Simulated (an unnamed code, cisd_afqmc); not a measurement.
System: PO, charge 0, doublet. PO (SMILES O=[P], doublet).
B3LYP-D3(BJ)/def2-TZVP minimum from the unnamed code:
```xyz
2

P      0.0000     0.0000    -0.5147
O      0.0000     0.0000     0.9651
```
Charge 0, spin multiplicity 2.

Atomisation energy term by term, kcal/mol (programs: unnamed code, cisd_afqmc). UHF or UKS for unpaired electrons; spin-orbit terms are left out. Correlated methods leave the cores frozen. Rows without X2C or -DK are non-relativistic. AFQMC/CISD: phaseless, guided by CISD from CCSD amplitudes; bars are statistical, one sigma. Outlying blocks are dropped, and bars are widened where a walk drifts. Over all cases where full CI ran beside it in this data, AFQMC minus full CI had a median of +0.1 mEh and passed +0.4 mEh in a tenth of the cases. CBS(X,Y): correlation extrapolated as X^-3, Hartree-Fock from the larger set (Q,5: extrapolated as (X+1)exp(-9√X)). A bracket is a step between two methods taken in the basis named. '+ core + X2C': CCSD(T) terms for core correlation (cc-pwCVTZ, 1s frozen past Ne) and scalar relativity (cc-pVTZ-DK).

```json
[
 {"term": "Hartree-Fock", "basis": "CBS(cc-pV(Q+d)Z,cc-pV(5+d)Z)", "kcal/mol": "62.15"},
 {"term": "CCSD correlation", "basis": "CBS(cc-pV(Q+d)Z,cc-pV(5+d)Z)", "kcal/mol": "72.16"},
 {"term": "(T)", "basis": "CBS(cc-pV(Q+d)Z,cc-pV(5+d)Z)", "kcal/mol": "8.24"},
 {"term": "CCSDT(Q) - CCSD(T)", "basis": "cc-pV(Q+d)Z", "kcal/mol": "0.53"},
 {"term": "CCSDTQ - CCSDT(Q)", "basis": "cc-pV(D+d)Z", "kcal/mol": "-0.20"},
 {"term": "core correlation", "basis": "cc-pwCVTZ", "kcal/mol": "0.73"},
 {"term": "scalar relativity", "basis": "X2C, cc-pVTZ-DK", "kcal/mol": "-0.30"},
 {"term": "minus zero-point energy", "basis": "B3LYP-D3(BJ)/def2-TZVP, harmonic", "kcal/mol": "-1.80"},
 {"term": "sum: D0", "basis": "", "kcal/mol": "141.5"}
]
```

The step beyond CCSD(T) by other levels: CCSDTQ in cc-pV(D+d)Z 0.89; AFQMC/CISD in cc-pV(D+d)Z 0.39 ± 0.26; CCSDT(Q) in cc-pV(D+d)Z 1.09; CCSDT(Q) in cc-pV(T+d)Z 0.59 kcal/mol.
